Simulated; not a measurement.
The numbers below are computed, except where a source is named.
The francium ion Fr64+, configuration [Ar] 3d5. Level of theory: scalar-relativistic Kohn-Sham, SCAN, spin-polarised, spherical densities, finite nucleus; open shells are filled with parallel spins first (spin-orbit coupling, left out, can overturn this in heavy ions); meta-GGA in the generalised Kohn-Sham scheme; Fermi nuclear charge, rms radius 5.6951 fm (a radial shooting solver on a logarithmic mesh with Libxc functionals).

Normalised radial functions P(r) = r R(r), r in bohr:

| r | 3s up |
|---|---|
| 0.001227 | 0.5760 |
| 0.001523 | 0.6595 |
| 0.00189 | 0.7489 |
| 0.002346 | 0.8413 |
| 0.002911 | 0.9323 |
| 0.003613 | 1.0148 |
| 0.004485 | 1.0788 |
| 0.005566 | 1.1103 |
| 0.006908 | 1.0916 |
| 0.008573 | 1.0017 |
| 0.01056 | 0.8272 |
| 0.0131 | 0.5369 |
| 0.01626 | 0.1293 |
| 0.02018 | -0.3790 |
| 0.02504 | -0.9324 |
| 0.03108 | -1.4279 |
| 0.03858 | -1.7146 |
| 0.04788 | -1.6252 |
| 0.05942 | -1.0411 |
| 0.07375 | 0.0173 |
| 0.09153 | 1.3093 |
| 0.1136 | 2.4180 |
| 0.1399 | 2.9060 |
| 0.1736 | 2.6463 |
| 0.2154 | 1.8336 |
| 0.2674 | 0.9440 |
| 0.3318 | 0.3446 |
| 0.4118 | 0.0833 |
| 0.5111 | 0.0122 |

3s up: eigenvalue -8711.1 eV, 2 radial nodes at r = 0.0172, 0.0735 bohr, <r> = 0.154 bohr, 90 % of the charge inside 0.225 bohr.

Empty levels of this run are not shown, since the potential may be unsettled where no density lies.

The run behind this took 0.13 s (wall time) on one thread (processor not recorded).
